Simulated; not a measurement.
In(H)(OH)2(SH2) (H5InO2S), SMILES S.[OH][InH][OH] (of its parts, which are bonded in the computed structure), neutral, multiplicity 1.

Geometry: B3LYP-D3(BJ)/def2-SVP. The structure was generated by enumeration; whether it is a known compound was not checked. The def2 effective core potentials stand for the cores of In; spin–orbit coupling is left out. One conformer was computed; it need not be the lowest.

Two levels are set side by side: PBE/def2-SVPD and PBE0/def2-SVPD. Energy differences of separate SCF runs at the same geometry; the states with an electron removed or added have multiplicity 2 and 2. Differences are taken from unrounded values.

```tsv
quantity	PBE0
vertical ionisation energy (eV)	9.82
vertical singlet–triplet gap (eV)	5.44
```

Task: What does PBE give, and how far is it from PBE0? (An estimate is asked for; the answer gives what the named calculation found.)

Result: 
```tsv
quantity	PBE	PBE minus PBE0
vertical ionisation energy (eV)	9.31	-0.51
vertical singlet–triplet gap (eV)	4.82	-0.63
```
